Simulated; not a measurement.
Q: Successive ionisation energies (eV) of one element, from differences of total energies of ions in their ground configurations, starting at charge 0: 9.653, 17.653, 26.366, 40.277, 50.968, 75.456, 88.077, 131.37, 151.22, 171.67, 192.69, 214.26, 236.33, 264.52, 287.99, 311.92, 336.27, 439.51, 466.62, 494.02, 521.69, 590.59. Calculated with a radial shooting solver on a logarithmic mesh with Libxc functionals: Dirac Kohn-Sham, relativistic LDA (MacDonald-Vosko exchange, VWN5 correlation), spin-unpolarised, spherical densities, finite nucleus; open shells fill j = l - 1/2 first; Fermi nuclear charge, rms radius 5.5391 fm. Which element is it?

A: Astatine (Z = 85). The first species listed is At in [Hg] 6p5, the last At21+ in [Kr] 4d10 4f14 5s2 5p2.

Cost: 23 timed runs behind this took 0.1 to 2.3 s of wall time each (median 0.12 s), on one thread (processor not recorded).
